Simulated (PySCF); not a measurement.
**A survey of ¹⁹F NMR shifts**

PySCF 2.14.0 with density-fitted response routines calculation with shielding tensors at PBE0/pcSseg-1 (GIAO) and structure optimised with GFN2-xTB; non-relativistic, one conformer, fast rotation and ring inversion assumed for equivalent nuclei, gas phase.

Shieldings were converted by a linear fit to measured shifts: ¹⁹F: δ = 146.13 − 0.903σ +14.6 on sp3 carbon (rms 6.0 ppm, 223 shifts, 7.0 ppm with the 5 outliers that the fit left out vs CFCl3, solution or neat liquid). Occasional misses reach two or three times the rms, and more in compound classes unlike the fitted ones.

Task: Give the ¹⁹F shifts of `Fc1cccc2cnoc12`, `CC(C)(CF)CCC(F)(F)F`.

Result: 
```csv
compound,environment,δ (ppm)
Fc1cccc2cnoc12,aryl fluorine,-133.1
[CH3:1][C:2]([CH3:3])([CH2:4][F:5])[CH2:6][CH2:7][C:8]([F:9])([F:10])[F:11],F9/10/11: fluorine of a CF3 group (×3),-72.7
[CH3:1][C:2]([CH3:3])([CH2:4][F:5])[CH2:6][CH2:7][C:8]([F:9])([F:10])[F:11],F5: fluorine on an sp3 carbon,-216.7
```

Task: Order these by ¹⁹F shift, lowest first.
A. FC[Si@H]([SiH3])[SiH2]P
B. Cc1cc(F)pc(C)c1[SiH3]
C. Fc1ccc2ncoc2c1
D. O=C=Nc1ccccc1F

Result: A (-253.2 ppm, fluorine on an sp3 carbon), D (-126.5 ppm, aryl fluorine), C (-115.4 ppm, aryl fluorine), B (-78.8 ppm, aryl fluorine).

Run times: 6 timed runs behind this (PBE0/pcSseg-1 NMR shielding; inputs of 14 to 23 atoms) needed 35 s to 3.1 min of wall time each (median 53 s), on one thread of various Arm Neoverse and Intel Xeon processors (where recorded). Some hosts were shared, so the times are rough.
